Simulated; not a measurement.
U XXII, 71 electrons, occupied as [Xe] 4f14 5d3. Method: Dirac Kohn-Sham, PBE, spin-unpolarised, spherical densities, finite nucleus; open shells fill j = l - 1/2 first; Fermi nuclear charge, rms radius 5.8571 fm; computed with a radial shooting solver on a logarithmic mesh with Libxc functionals.

Normalised radial functions P(r) = r R(r) (large component), r in bohr:

| r | 4f5/2 | 5s1/2 |
|---|---|---|
| 0.002384 | 0.0000 | 0.2495 |
| 0.003104 | 0.0000 | 0.2769 |
| 0.004042 | 0.0000 | 0.2973 |
| 0.005305 | 0.0000 | 0.3040 |
| 0.006908 | 0.0001 | 0.2875 |
| 0.009067 | 0.0003 | 0.2357 |
| 0.01181 | 0.0008 | 0.1420 |
| 0.01537 | 0.0020 | 0.0021 |
| 0.02018 | 0.0050 | -0.1784 |
| 0.02628 | 0.0122 | -0.3510 |
| 0.03449 | 0.0292 | -0.4538 |
| 0.04491 | 0.0657 | -0.3935 |
| 0.05848 | 0.1402 | -0.1233 |
| 0.07676 | 0.2859 | 0.3047 |
| 0.09995 | 0.5256 | 0.6206 |
| 0.1312 | 0.8858 | 0.5082 |
| 0.1708 | 1.2996 | -0.1082 |
| 0.2224 | 1.6515 | -0.7871 |
| 0.292 | 1.7741 | -0.7958 |
| 0.3802 | 1.5621 | 0.0925 |
| 0.499 | 1.0839 | 1.1937 |
| 0.6498 | 0.5792 | 1.5269 |
| 0.8461 | 0.2206 | 1.0441 |
| 1.111 | 0.0512 | 0.3913 |
| 1.446 | 0.0069 | 0.0794 |
| 1.898 | 0.0004 | 0.0067 |
| 2.472 | 0.0000 | 0.0002 |

4f5/2: eigenvalue -831.43 eV, 0 radial nodes, <r> = 0.347 bohr, 90 % of the charge inside 0.535 bohr. 5s1/2: eigenvalue -737.74 eV, 4 radial nodes at r = 0.0154, 0.0636, 0.164, 0.372 bohr, <r> = 0.643 bohr, 90 % of the charge inside 0.901 bohr.

Timing: the run behind this took 0.16 s (wall time) on one thread (processor not recorded).
